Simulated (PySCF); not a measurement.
PySCF input (TPSS/def2-TZVPD):

```python
from pyscf import gto, scf, dft

mol = gto.M(
    atom='''
    B    -0.80953461    0.63653466   -1.11672204
    O    -0.53337405    1.96334539   -0.84866230
    H     0.05058248    2.10885329   -0.08732984
    Se    0.21466719   -0.62660416    0.32960015
    H     0.96539856    0.30625160    1.25383317
    ''',
    basis='def2-tzvpd',
    charge=-1,
    spin=0,
    verbose=4,
)

mf = dft.RKS(mol, xc='tpss').density_fit(auxbasis='def2-universal-jkfit')
mf.grids.level = 3
mf.conv_tol = 1e-9
mf.max_cycle = 100
mf.max_memory = 1500
mf.kernel()
if not mf.converged:
    mf = mf.newton()
    mf.kernel(mf.make_rdm1())
mf.analyze()
```

Output:

```
PySCF version 2.14.0

[INPUT] verbose = 4
[INPUT] num. atoms = 5
[INPUT] num. electrons = 50
[INPUT] charge = -1
[INPUT] spin (= nelec alpha-beta = 2S) = 0
[INPUT] symmetry False subgroup None
[INPUT] Mole.unit = angstrom
[INPUT] Symbol           X                Y                Z      unit          X                Y                Z       unit  Magmom
[INPUT]  1 B     -0.809534610000   0.636534660000  -1.116722040000 AA   -1.529798701257   1.202876176193  -2.110298812866 Bohr   0.0
[INPUT]  2 O     -0.533374050000   1.963345390000  -0.848662300000 AA   -1.007930876450   3.710185075027  -1.603739319243 Bohr   0.0
[INPUT]  3 H      0.050582480000   2.108853290000  -0.087329840000 AA    0.095587033901   3.985155154988  -0.165029480102 Bohr   0.0
[INPUT]  4 Se     0.214667190000  -0.626604160000   0.329600150000 AA    0.405662197030  -1.184110250913   0.622854014116 Bohr   0.0
[INPUT]  5 H      0.965398560000   0.306251600000   1.253833170000 AA    1.824338879449   0.578731649210   2.369401297195 Bohr   0.0

nuclear repulsion = 132.143413446414
number of shells = 56
number of NR pGTOs = 241
number of NR cGTOs = 152
basis = def2-tzvpd
ecp = {}

******** <class 'pyscf.df.df_jk.DFRKS'> ********
method = DFRKS
initial guess = minao
damping factor = 0
level_shift factor = 0
DIIS = <class 'pyscf.scf.diis.CDIIS'>
diis_start_cycle = 1
diis_space = 8
diis_damp = 0
SCF conv_tol = 1e-09
SCF conv_tol_grad = None
SCF max_cycles = 100
direct_scf = False
XC library pyscf.dft.libxc version 7.1.2
    S. Lehtola, C. Steigemann, M. J. T. Oliveira, and M. A. L. Marques,  SoftwareX 7, 1–5 (2018)
XC functionals = tpss
    J. Tao, J. P. Perdew, V. N. Staroverov, and G. E. Scuseria,  Phys. Rev. Lett. 91, 146401 (2003)
    J. P. Perdew, J. Tao, V. N. Staroverov, and G. E. Scuseria,  J. Chem. Phys. 120, 6898 (2004)
    J. Tao, J. P. Perdew, V. N. Staroverov, and G. E. Scuseria,  Phys. Rev. Lett. 91, 146401 (2003)
    J. P. Perdew, J. Tao, V. N. Staroverov, and G. E. Scuseria,  J. Chem. Phys. 120, 6898 (2004)
radial grids:
    Treutler-Ahlrichs [JCP 102, 346 (1995); DOI:10.1063/1.469408] (M4) radial grids

becke partition: Becke, JCP 88, 2547 (1988); DOI:10.1063/1.454033
pruning grids: <function nwchem_prune>
grids dens level: 3
symmetrized grids: False
atomic radii adjust function: <function treutler_atomic_radii_adjust>
small_rho_cutoff = 0
Set gradient conv threshold to 3.16228e-05
Initial guess from minao.
tot grids = 68168
init E= -2502.01266696692
  HOMO = -0.199211964814069  LUMO = -0.0828809989897677  gap/eV = 3.16553
cycle= 1 E= -2502.69206639638  delta_E= -0.679  |g|= 0.862  |ddm|=  1.9
  HOMO = 0.0998156983998236  LUMO = 0.137347373495503  gap/eV = 1.02129
cycle= 2 E= -2501.60384783558  delta_E= 1.09  |g|= 2.07  |ddm|= 32.3
[...]
cycle= 12 E= -2502.84525773549  delta_E= -2.82e-11  |g|= 1.94e-06  |ddm|= 8.85e-05
  HOMO = 0.0337057955614739  LUMO = 0.105891814936684  gap/eV = 1.96428
Extra cycle  E= -2502.84525773549  delta_E=    0  |g|= 3.26e-06  |ddm|= 2.18e-05
converged SCF energy = -2502.84525773549
**** SCF Summaries ****
Total Energy =                       -2502.845257735491941
Nuclear Repulsion Energy =             132.143413446414172
One-electron Energy =                -3754.028735526192122
Two-electron Energy =                 1119.040064344285838
Two-electron Coulomb Energy =         1219.628214886118940
DFT Exchange-Correlation Energy =     -100.588150541833173
HOMO-LUMO gap [eV] =                     1.964281638466042
**** MO energy ****
MO #1   energy= -452.598877513065  occ= 2
MO #2   energy= -57.3419289050015  occ= 2
MO #3   energy= -51.4133022897001  occ= 2
MO #4   energy= -51.4104672879761  occ= 2
MO #5   energy= -51.409823017418   occ= 2
MO #6   energy= -18.7364455376563  occ= 2
MO #7   energy= -7.40647465192642  occ= 2
MO #8   energy= -6.43954804527094  occ= 2
MO #9   energy= -5.36916714608493  occ= 2
MO #10  energy= -5.3600539883419   occ= 2
MO #11  energy= -5.35800686686623  occ= 2
MO #12  energy= -1.77292431194601  occ= 2
MO #13  energy= -1.77087734011996  occ= 2
MO #14  energy= -1.76909214331569  occ= 2
MO #15  energy= -1.76227772718387  occ= 2
MO #16  energy= -1.76226349084063  occ= 2
MO #17  energy= -0.790686061414263 occ= 2
MO #18  energy= -0.444081297771561 occ= 2
MO #19  energy= -0.337916434995499 occ= 2
MO #20  energy= -0.207492047307008 occ= 2
MO #21  energy= -0.172567286930621 occ= 2
MO #22  energy= -0.152349757325429 occ= 2
MO #23  energy= -0.0806903262141816 occ= 2
MO #24  energy= -0.0353234136009064 occ= 2
MO #25  energy= 0.0337057955614739 occ= 2
MO #26  energy= 0.105891814936684  occ= 0
MO #27  energy= 0.11682113586687   occ= 0
MO #28  energy= 0.13752617454211   occ= 0
MO #29  energy= 0.139451420330415  occ= 0
MO #30  energy= 0.149138962100713  occ= 0
MO #31  energy= 0.14921899185525   occ= 0
MO #32  energy= 0.169240448008569  occ= 0
MO #33  energy= 0.187330702437057  occ= 0
MO #34  energy= 0.194452818454901  occ= 0
MO #35  energy= 0.195476236407743  occ= 0
MO #36  energy= 0.234460303457164  occ= 0
MO #37  energy= 0.244474124026143  occ= 0
MO #38  energy= 0.24649742772719   occ= 0
MO #39  energy= 0.270390787347837  occ= 0
MO #40  energy= 0.286906850581349  occ= 0
MO #41  energy= 0.290016365497731  occ= 0
MO #42  energy= 0.300594017324162  occ= 0
MO #43  energy= 0.306702775091264  occ= 0
MO #44  energy= 0.313636633088603  occ= 0
MO #45  energy= 0.323460399036261  occ= 0
MO #46  energy= 0.331064358363919  occ= 0
MO #47  energy= 0.341309997411714  occ= 0
MO #48  energy= 0.365754393895399  occ= 0
MO #49  energy= 0.373726003451613  occ= 0
MO #50  energy= 0.386232503105077  occ= 0
MO #51  energy= 0.395693276864728  occ= 0
MO #52  energy= 0.398354695863529  occ= 0
MO #53  energy= 0.411248224137775  occ= 0
MO #54  energy= 0.421018339890377  occ= 0
MO #55  energy= 0.427610387233778  occ= 0
MO #56  energy= 0.450913271244503  occ= 0
MO #57  energy= 0.46641214043301   occ= 0
MO #58  energy= 0.483348159159307  occ= 0
MO #59  energy= 0.529374779881615  occ= 0
MO #60  energy= 0.547101430992149  occ= 0
MO #61  energy= 0.555095989152812  occ= 0
MO #62  energy= 0.560555118608412  occ= 0
MO #63  energy= 0.572721117829568  occ= 0
MO #64  energy= 0.588328064313554  occ= 0
MO #65  energy= 0.602538178958938  occ= 0
MO #66  energy= 0.609414352525885  occ= 0
MO #67  energy= 0.629024088987262  occ= 0
MO #68  energy= 0.65004837696122   occ= 0
MO #69  energy= 0.685613402383543  occ= 0
MO #70  energy= 0.692755485760516  occ= 0
MO #71  energy= 0.74663860518489   occ= 0
MO #72  energy= 0.770307871829003  occ= 0
MO #73  energy= 0.782578422832083  occ= 0
MO #74  energy= 0.793206695082203  occ= 0
MO #75  energy= 0.819880327650528  occ= 0
MO #76  energy= 0.881758727452288  occ= 0
MO #77  energy= 0.882089636433953  occ= 0
MO #78  energy= 0.905574183103161  occ= 0
MO #79  energy= 0.921898340396001  occ= 0
MO #80  energy= 0.984458365246367  occ= 0
MO #81  energy= 1.00209232784445   occ= 0
MO #82  energy= 1.08594367391995   occ= 0
MO #83  energy= 1.12989685757256   occ= 0
MO #84  energy= 1.193042277585     occ= 0
MO #85  energy= 1.21920573434111   occ= 0
MO #86  energy= 1.23308481676939   occ= 0
MO #87  energy= 1.3537612556764    occ= 0
MO #88  energy= 1.40076855210359   occ= 0
MO #89  energy= 1.40626332977075   occ= 0
MO #90  energy= 1.42569271121712   occ= 0
MO #91  energy= 1.45068488399327   occ= 0
MO #92  energy= 1.45629071548001   occ= 0
MO #93  energy= 1.50187903754251   occ= 0
MO #94  energy= 1.50382476075329   occ= 0
MO #95  energy= 1.54292432873733   occ= 0
MO #96  energy= 1.60894318681839   occ= 0
MO #97  energy= 1.61860825252531   occ= 0
MO #98  energy= 1.63240223542689   occ= 0
MO #99  energy= 1.68601815598791   occ= 0
MO #100 energy= 1.71708576027664   occ= 0
MO #101 energy= 1.72810313673464   occ= 0
MO #102 energy= 1.7330545721955    occ= 0
MO #103 energy= 1.76835385950308   occ= 0
MO #104 energy= 1.7716081152969    occ= 0
MO #105 energy= 1.81703654685879   occ= 0
MO #106 energy= 1.91543336992      occ= 0
MO #107 energy= 1.95879176452929   occ= 0
```
